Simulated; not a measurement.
Lr, configuration [Rn] 5f13.5 6d0.5 7s2 7p1 (fractional occupations, a model configuration). Calculated with a radial shooting solver on a logarithmic mesh with Libxc functionals: Dirac Kohn-Sham, PBE, spin-unpolarised, spherical densities, point nucleus; open shells fill j = l - 1/2 first.

X-ray form factor f0, the Fourier transform of the density (f0(0) = 103):

| sin(theta)/lambda (1/angstrom) | f0 (electrons) |
|---|---|
| 0.05 | 101.353 |
| 0.1 | 97.519 |
| 0.15 | 92.973 |
| 0.2 | 88.259 |
| 0.25 | 83.504 |
| 0.3 | 78.808 |
| 0.4 | 70.058 |
| 0.5 | 62.614 |
| 0.6 | 56.496 |
| 0.8 | 47.253 |
| 1 | 40.584 |
| 1.25 | 34.310 |
| 1.5 | 29.295 |
| 2 | 21.533 |

Cost: the calculation behind this took 0.34 s of wall time on one thread (processor not recorded).
